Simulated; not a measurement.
Lr4+, configuration [Rn] 5f11 7p2 (not the ground configuration). All-electron calculation, scalar-relativistic Kohn-Sham, XLYP, spin-polarised, spherical densities, finite nucleus; open shells are filled with parallel spins first (spin-orbit coupling, left out, can overturn this in heavy ions); Fermi nuclear charge, rms radius 5.95 fm (estimated from 0.836 A^(1/3) + 0.57 fm). Program: a radial shooting solver on a logarithmic mesh with Libxc functionals.

Radial electron density D(r) = 4 pi r^2 rho(r):

r (bohr),D(r) (e/bohr),spin D(r)
0.001997,83.42,-0.00000927
0.002324,95.16,0.0000157
0.002728,108.0,0.0000625
0.003175,120.0,0.000138
0.003726,132.0,0.000267
0.004373,142.4,0.000475
0.005091,149.9,0.000781
0.005974,154.5,0.00127
0.006955,155.3,0.00195
0.008162,152.4,0.00298
0.009501,146.8,0.00433
0.01115,139.8,0.00621
0.01298,134.7,0.00845
0.01523,134.2,0.0112
0.01773,140.7,0.0138
0.02081,155.6,0.0160
0.02423,175.3,0.0169
0.02843,195.9,0.0156
0.03336,208.6,0.0117
0.03884,207.8,0.00686
0.04558,193.8,0.00425
0.05306,176.1,0.0107
0.06227,166.2,0.0365
0.07249,173.2,0.0895
0.08507,192.8,0.185
0.09903,206.0,0.324
0.1162,197.0,0.529
0.1353,168.4,0.778
0.1588,140.2,1.06
0.1863,136.1,1.24
0.2169,149.9,1.17
0.2545,155.0,0.779
0.2963,133.4,0.265
0.3477,94.64,-0.0103
0.4048,66.74,0.348
0.4751,57.42,1.41
0.553,57.42,2.69
0.649,53.13,3.74
0.7555,43.24,4.12
0.8866,32.18,3.85
1.032,24.05,3.09
1.211,17.24,2.00
1.421,11.11,0.958
1.655,6.254,0.374
1.942,2.989,0.336
2.261,1.640,0.661
2.653,1.243,0.986
3.088,1.023,0.971
3.624,0.6528,0.646
4.219,0.3063,0.306
4.951,0.09459,0.0946
5.764,0.02094,0.0209
6.764,0.002589,0.00259
7.875,0.0002098,0.000210

D(r) has 5 maxima, at r = 0.00668, 0.0356, 0.101, 0.243, 0.540 bohr, and minima at 0.0143, 0.0633, 0.176, 0.494 bohr, inside which lie 1.80, 10.69, 30.30, 63.66 electrons.

Cost: the calculation behind this needed 0.47 s of wall time on one thread (processor not recorded).
